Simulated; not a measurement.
A geometry optimisation was started from the structure below. [GeH3(OH)2]−, start shape: trigonal bipyramidal, second arrangement of the ligands; pre-relaxed with PBE0-D3(BJ)/def2-TZVPD. The geometry shown is the pre-relaxed one.

```xyz
8

Ge    -0.0320     0.0000    -0.0129
O      0.0736     0.0000     1.9469
H     -0.8224     0.0000     2.2926
O      0.0273     0.0000    -1.9771
H      0.9537     0.0000    -2.2225
H      1.5306     0.0000     0.0245
H     -0.8654     1.3204    -0.0258
H     -0.8654    -1.3204    -0.0258
```
Charge -1, spin multiplicity 1.

Describe the outcome of relaxing it with frozen-core MP2/def2-TZVPD, restricted.

After 5 energy evaluations the energy has fallen by 0.13 kcal/mol and the intended bonds are there, in a shape that is trigonal bipyramidal, trans O/O. The end point (Cs): first-order saddle, 163i cm⁻¹. The lowest imaginary mode moves mainly H5. The symmetry of the start probably held the run here.
Pushed off the saddle, the structure relaxes by a further 0.30 kcal/mol and now the bonds are those of the previous point, in a shape that is trigonal bipyramidal, trans O/O (now against before: another conformation, H–Ge–O–H torsions 49/69/173° against 0/58/122/180°). The end point (C2): minimum.

Final distances Ge1–O2 1.968 Å, Ge1–O4 1.968 Å, Ge1–H6 1.548 Å, Ge1–H7 1.548 Å, Ge1–H8 1.553 Å; angles at Ge1 86, 86, 91, 91, 92, 92, 118, 118, 124, 175°.

Bonds are judged by distance (1.2 times the sum of covalent radii, 1.32 for bridging hydrogen, 1.5 where pieces are held stiffly; atoms across a flat four-ring of two O, N, S or halogen bridges, and doubly bridged s-block atoms, are not joined).
